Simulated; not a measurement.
Reactions of `FCO[SiH2]BCl`.

Isolated molecules relaxed with PBE0-D4/def2-TZVP; ΔE leaves out vibrations. CCSD(T)/CBS adds triple-zeta CCSD(T) − MP2 to the extrapolated MP2 energy (def2 sets, frozen cores). This one scheme is used for every species. One conformer a species, not always the lowest. Close contacts that the SMILES don't draw, and that count in the energies: O···B 1.68 Å in `BCO`.

(1) Order these by ΔE at CCSD(T)/CBS, lowest first. (An estimate is asked.)
A. `FCO[SiH2]BCl` → `FCB(Cl)O[SiH3]`
B. `FCO[SiH2]BCl` + `FC(F)(F)O[SiH3]` → `FC(F)(F)OBCl` + `FCO[SiH2][SiH3]`
C. `FCO[SiH2]BCl` + `OCC(F)(F)F` → `FC(F)(F)COBCl` + `FCO[SiH3]`
D. `FCO[SiH2]BCl` + `BCO` → `O[SiH2]OCF` + `BCBCl`
E. `FCO[SiH2]BCl` + H₂ → `BCl` + `FCO[SiH3]`
F. `FCO[SiH2]BCl` + H₂O → `O[SiH2]OCF` + `BCl`
G. `FCO[SiH2]BCl` + SiH₄ → `FCO[SiH2][SiH3]` + `BCl`
H. `FCO[SiH2]BCl` → `OB([SiH3])C(F)Cl`

Largest T1 diagnostic: 0.013, for `OB([SiH3])C(F)Cl`.

## Answers

(1) D (-257.2 kJ/mol), A (-211.3 kJ/mol), C (-155.0 kJ/mol), F (-127.1 kJ/mol), B (-48.3 kJ/mol), E (-38.4 kJ/mol), G (-12.9 kJ/mol), H (+46.7 kJ/mol).

Wall-clock times of runs on species here: PBE0-D4/def2-TZVP vibrational analysis (9 runs), 0.15 s to 2.3 min each. They ran on 2 to 4 threads of various AMD EPYC and Arm Neoverse processors (where recorded). Some shared hosts; development build.
